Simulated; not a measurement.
Program: an electronic-structure code.

Input file:

```yaml
crystal:
  periodic: [false, false, false]
  atoms:
    - { symbol: Ga, position_ang: [0.138086, 0.030555, 0.151753] }
    - { symbol: Cl, position_ang: [-0.005131, -0.764581, 2.186245] }
    - { symbol: H, position_ang: [1.466426, -0.009859, -0.631898] }
    - { symbol: O, position_ang: [-1.494218, 0.115515, -0.648872] }
    - { symbol: H, position_ang: [-2.105797, -0.585842, -0.392439] }
    - { symbol: O, position_ang: [-0.287282, 2.034014, 0.640794] }
    - { symbol: H, position_ang: [-1.18449, 1.916764, 0.25398] }
    - { symbol: H, position_ang: [-0.426092, 2.058634, 1.602639] }
basis:
  gaussian: { orbitals: def2-SVP }
hamiltonian:
  xc: r2scan
neb:
  order_check: false
  images: 7
  f_tol: 0.03
  max_iterations: 8
  optimiser: cg
  climbing: immediate
  final_atoms:
    - { symbol: Ga, position_ang: [0.07442932, 0.00651632, 0.23741266] }
    - { symbol: Cl, position_ang: [0.21325637, -0.58047198, 2.34297426] }
    - { symbol: H, position_ang: [1.30054397, -0.18198263, -0.68758962] }
    - { symbol: O, position_ang: [-1.64468992, 0.08259005, -0.34611898] }
    - { symbol: H, position_ang: [-1.93408872, -0.55612379, -1.00643492] }
    - { symbol: O, position_ang: [-0.30540294, 2.01571967, 0.66109986] }
    - { symbol: H, position_ang: [-1.2271156, 1.9437054, 0.33054149] }
    - { symbol: H, position_ang: [-0.37543046, 2.06524695, 1.63031725] }
  initial_path: idpp
```

Launched with:

```bash
$ dft run input.yaml --threads 4 --pin off --max-ram 5120MiB --backend cpu --events-out ev --progress --plain --runs-dir out
```

**Question.** Does this input run?

**Answer.** The input was rejected before any iteration.

```
Error: YAML parse error: error: line 21 column 14: unknown variant `cg`, expected one of quadratic_models, fire, lbfgs
  --> <input>:21:14
   |
19 |   f_tol: 0.03
20 |   max_iterations: 8
21 |   optimiser: cg
   |              ^ unknown variant `cg`, expected one of quadratic_models, fire, lbfgs
22 |   climbing: immediate
23 |   final_atoms:
```

A run of the r2SCAN/def2-SVP path search behind this (8 atoms in its input) lasted 0.02 s of wall time on 4 threads of Intel Xeon Platinum 8488C (Sapphire Rapids). The host was shared, and the program was a development build.
